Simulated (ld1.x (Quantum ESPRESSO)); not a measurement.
Logarithmic derivatives: hydrogen, ultrasoft

hydrogen (H), ultrasoft, made with ld1.x (Quantum ESPRESSO) 7.5 (LDA (PZ), non-relativistic). Core none, reference 1s1. Waves: 1s (bound): rcut 1.65, rcutus 1.75 bohr; 1s channel at 1.25 Ry: rcut 1.65, rcutus 1.75 bohr; 2p channel at -0.15 Ry: rcut 1.35, rcutus 1.65 bohr; 2p channel at 1.4 Ry: rcut 1.35, rcutus 1.65 bohr. Local part: all-electron potential smoothed inside 1.50 bohr (lloc = -1). Core correction: none. Augmentation charge: PSQ, inside the norm-conserving radii.

The phase is arctan(r·u′/u) with u = r·R(r), unwrapped; energies in Ry, scanned from -2 to 5 Ry. A pole is an energy at which the radial function vanishes at the test radius. The pseudo phase is shifted by a multiple of π to meet the all-electron one at the reference energy, and phase errors are pseudo minus all-electron; the curves can meet again beyond the range given. Levels narrower than the energy grid can be missing from the lists of poles.

```json
{"channel": "s", "radius (bohr)": "1.90", "reference energy (Ry)": "-0.47", "poles, all-electron": "0.51", "poles, pseudo": "0.51", "unbroken range about the reference energy with phases within 0.05 rad": "the whole range", "phase error 1 Ry above the reference energy (rad)": "-0.000"}
{"channel": "p", "radius (bohr)": "1.90", "reference energy (Ry)": "-0.15", "poles, all-electron": "4.23", "poles, pseudo": "4.23", "unbroken range about the reference energy with phases within 0.05 rad": "the whole range", "phase error 1 Ry above the reference energy (rad)": "+0.000"}
```

Phases in the s channel:

| E (Ry) | all-electron | pseudo |
| --- | --- | --- |
| -2.00 | 1.109 | 1.109 |
| -1.52 | 0.979 | 0.979 |
| -1.04 | 0.657 | 0.657 |
| -0.56 | -0.364 | -0.364 |
| -0.08 | -1.250 | -1.250 |
| 0.40 | -1.533 | -1.533 |
| 0.88 | -1.671 | -1.671 |
| 1.36 | -1.773 | -1.773 |
| 1.84 | -1.873 | -1.873 |
| 2.32 | -1.999 | -1.999 |
| 2.80 | -2.200 | -2.200 |
| 3.28 | -2.583 | -2.582 |
| 3.76 | -3.275 | -3.274 |
| 4.24 | -3.905 | -3.904 |
| 4.72 | -4.227 | -4.226 |

The run behind this took 0.35 s of wall time on one thread (processor not recorded).
